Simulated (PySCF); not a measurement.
## A series of derivatives of [SiH3]C[SiH3]

Parent skeleton `[SiH3:1][CH2:2][SiH3:3]`; one hydrogen on atom 1 is replaced by X. Hydrogens on one atom are averaged.

[PySCF: geometry: GFN2-xTB; σ from GIAO-PBE0/pcSseg-1; isolated molecule; rapidly exchanging positions averaged; no relativistic terms; single conformer]

References, each an isolated molecule treated in the same way: ²⁹Si (σref 349.16), ¹³C (σref 186.93), ¹H (σref 31.72) vs TMS.

Parent (X = H): Si1 -72.1, C2 -15.9, Si3 -72.1, H(Si1) 3.99, H(C2) -0.21, H(Si3) 3.99 ppm. Effects are Δδ = δ(X) − δ(H), positive for deshielding.

Four derivatives gave (Δδ, ppm):
| compound | Si1 | C2 | Si3 | H(Si1) | H(C2) | H(Si3) |
| --- | --- | --- | --- | --- | --- | --- |
| 1 | +53.7 | +2.6 | -3.6 | +1.13 | +0.23 | +0.07 |
| 2 | +25.7 | +0.4 | -0.8 | +0.95 | +0.33 | +0.17 |
| 3 | +39.4 | +5.5 | -3.0 | +1.05 | +0.07 | +0.07 |
| 4 | +6.2 | +4.8 | -1.9 | +0.60 | +0.09 | +0.09 |

Question: Their substituents are NH2, OCOCH3, Ph, ethynyl. Which is which?

Answer: 1: X = OCOCH3 (CC(=O)O[SiH2]C[SiH3]); 2: X = Ph ([SiH3]C[SiH2]c1ccccc1); 3: X = NH2 (N[SiH2]C[SiH3]); 4: X = ethynyl (C#C[SiH2]C[SiH3]).

Timing: 5 timed runs behind this (PBE0/pcSseg-1 NMR shielding; inputs of 11 to 21 atoms) took 6.2 to 51 s of wall time each (median 22 s), on one thread of Arm Neoverse V2 or Intel Xeon Platinum 8488C (where recorded). Some hosts were shared, so the times are rough.
